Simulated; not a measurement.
Program: an electronic-structure code.

Input file:

```yaml
crystal:
  periodic: [false, false, false]
  atoms:
    - { symbol: C, position_ang: [-1.667512, 1.595207, 1.608185] }
    - { symbol: Se, position_ang: [0.190457, 0.992204, 1.803743] }
    - { symbol: C, position_ang: [0.295321, -0.014676, 0.174676] }
    - { symbol: "N", position_ang: [1.343742, -0.650375, -0.15426] }
    - { symbol: Si, position_ang: [1.581319, -1.590638, -1.617177] }
    - { symbol: H, position_ang: [-1.811915, 2.426188, 2.32321] }
    - { symbol: H, position_ang: [-1.83839, 1.972521, 0.582239] }
    - { symbol: H, position_ang: [-2.376444, 0.780214, 1.844481] }
    - { symbol: H, position_ang: [-0.657778, 0.047731, -0.416357] }
    - { symbol: H, position_ang: [0.363571, -1.590335, -2.518826] }
    - { symbol: H, position_ang: [2.749856, -1.017876, -2.368355] }
    - { symbol: H, position_ang: [1.904772, -3.005365, -1.227659] }
basis:
  gaussian: { orbitals: def2-SVP }
hamiltonian:
  xc: pbe
  dispersion: d4
neb:
  order_check: false
  images: 9
  f_tol: 0.03
  max_iterations: 3
  initial_path: idpp
  final_atoms:
    - { symbol: H, position_ang: [2.28320119, -2.09878754, -0.31511742] }
    - { symbol: H, position_ang: [2.46770209, -0.23552074, -1.88364571] }
    - { symbol: H, position_ang: [0.90432423, -2.07395375, -2.35042306] }
    - { symbol: H, position_ang: [-1.49793608, -0.92998696, -1.28518128] }
    - { symbol: H, position_ang: [-0.92767053, 2.61694182, 1.59656147] }
    - { symbol: H, position_ang: [0.10504601, 1.12913937, 1.37330199] }
    - { symbol: H, position_ang: [-1.07487783, 1.23041973, 2.76226581] }
    - { symbol: Si, position_ang: [1.51638089, -1.2189705, -1.26194596] }
    - { symbol: "N", position_ang: [0.31453846, -0.32668439, -0.34363949] }
    - { symbol: C, position_ang: [-0.94557212, -0.33910002, -0.51292711] }
    - { symbol: Se, position_ang: [-2.19023184, 0.67199462, 0.54057804] }
    - { symbol: C, position_ang: [-0.87790546, 1.51930835, 1.71407272] }
```

Run as:

```bash
$ dft run input.yaml --threads 2 --pin off --max-ram 3072MiB --backend cpu --events-out ev --progress --plain --runs-dir out
```

What does the program answer?

The program refused the input.

```
Error: 10 input errors — fix all and re-run
  1. invalid value for `neb.final_atoms`: atom 0 is H but atom 0 of crystal.atoms is C — the final endpoint must list the same atoms in the same order
  2. invalid value for `neb.final_atoms`: atom 1 is H but atom 1 of crystal.atoms is Se — the final endpoint must list the same atoms in the same order
  3. invalid value for `neb.final_atoms`: atom 2 is H but atom 2 of crystal.atoms is C — the final endpoint must list the same atoms in the same order
  4. invalid value for `neb.final_atoms`: atom 3 is H but atom 3 of crystal.atoms is N — the final endpoint must list the same atoms in the same order
  5. invalid value for `neb.final_atoms`: atom 4 is H but atom 4 of crystal.atoms is Si — the final endpoint must list the same atoms in the same order
  6. invalid value for `neb.final_atoms`: atom 7 is Si but atom 7 of crystal.atoms is H — the final endpoint must list the same atoms in the same order
  7. invalid value for `neb.final_atoms`: atom 8 is N but atom 8 of crystal.atoms is H — the final endpoint must list the same atoms in the same order
  8. invalid value for `neb.final_atoms`: atom 9 is C but atom 9 of crystal.atoms is H — the final endpoint must list the same atoms in the same order
  9. invalid value for `neb.final_atoms`: atom 10 is Se but atom 10 of crystal.atoms is H — the final endpoint must list the same atoms in the same order
 10. invalid value for `neb.final_atoms`: atom 11 is C but atom 11 of crystal.atoms is H — the final endpoint must list the same atoms in the same order
```

Timing: the PBE-D4/def2-SVP path search behind this (12 atoms in its input) lasted 0.02 s of wall time on 2 threads of Arm Neoverse V2. The host was shared, so the time is rough. The program was a development build.
